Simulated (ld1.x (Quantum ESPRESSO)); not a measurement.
## hafnium PAW: all-electron and pseudo phase curves

```json
{
  "Element": "Hf",
  "Generator": "ld1.x (Quantum ESPRESSO) 7.5",
  "Type": "PAW",
  "Functional": "PBE",
  "Relativity": "scalar-relativistic",
  "Frozen core": "[Kr] 4d10 4f14 5s2",
  "Valence charge": "10",
  "Reference configuration": "5p6 5d2 6s1 6p0 (charge +1)",
  "Partial waves": "6s (bound): rcut 2.95, rcutus 3.35 bohr; 6s channel at 0.7 Ry: rcut 2.95, rcutus 3.35 bohr; 5p (bound): rcut 2.50, rcutus 2.75 bohr; 6p (bound, empty): rcut 2.50, rcutus 2.75 bohr; 5d (bound): rcut 1.70, rcutus 2.40 bohr; 5d channel at 1.95 Ry: rcut 1.70, rcutus 2.40 bohr",
  "Local potential": "all-electron potential smoothed inside 2.20 bohr (lloc = -1)",
  "Core correction": "a·sin(br)/r model core, default radius (ld1.x builds one for every PAW set, though the input has nlcc=.false.)",
  "Augmentation charge": "GAUSS, radius 1.45 bohr"
}
```

The phase is arctan(r·u′/u) with u = r·R(r), unwrapped; energies in Ry, scanned from -5 to 5 Ry. A pole is an energy at which the radial function vanishes at the test radius. The pseudo phase is shifted by a multiple of π to meet the all-electron one at the reference energy, and phase errors are pseudo minus all-electron; the curves can meet again beyond the range given. Levels narrower than the energy grid can be missing from the lists of poles. n/a: not evaluated, since a narrow level or a reset projector energy made the automatic matching unsafe.

| channel | radius (bohr) | reference energy (Ry) | poles, all-electron | poles, pseudo | unbroken range about the reference energy with phases within 0.05 rad | phase error 1 Ry above the reference energy (rad) |
| --- | --- | --- | --- | --- | --- | --- |
| s | 3.64 | -0.81 | -0.10, 4.29 | -0.10, 4.12 | n/a | n/a |
| p | 3.64 | -0.47 | -3.11, 0.81 | -3.11, 0.74, 3.66 | below 1.4 | -0.009 |
| d | 3.64 | -0.68 | -0.49, 2.52 | -0.49, 2.51 | below 3.9 | -0.004 |

Note: ghost state, extra bound levels that the all-electron valence spectrum of the same l lacks: s at -18.5 eV. A true bound ghost makes a file unfit for plane-wave use.

Phases in the s channel:

| E (Ry) | all-electron | pseudo |
| --- | --- | --- |
| -5.00 | 1.433 | 4.574 |
| -4.48 | 1.423 | 4.564 |
| -3.96 | 1.410 | 4.551 |
| -3.44 | 1.393 | 4.534 |
| -2.92 | 1.369 | 4.509 |
| -2.40 | 1.330 | 4.470 |
| -1.88 | 1.256 | 4.394 |
| -1.36 | 1.026 | 1.556 |
| -0.84 | -0.766 | -0.766 |
| -0.32 | -1.494 | -1.493 |
| 0.20 | -1.645 | -1.644 |
| 0.72 | -1.756 | -1.756 |
| 1.24 | -1.948 | -1.948 |
| 1.76 | -2.850 | -2.841 |
| 2.28 | -4.277 | -4.277 |
| 2.80 | -4.534 | -4.536 |
| 3.32 | -4.627 | -4.631 |
| 3.84 | -4.679 | -4.687 |
| 4.36 | -4.717 | -4.733 |
| 4.88 | -4.751 | -4.784 |

The run behind this took 3.2 s (wall time) on one thread (processor not recorded).
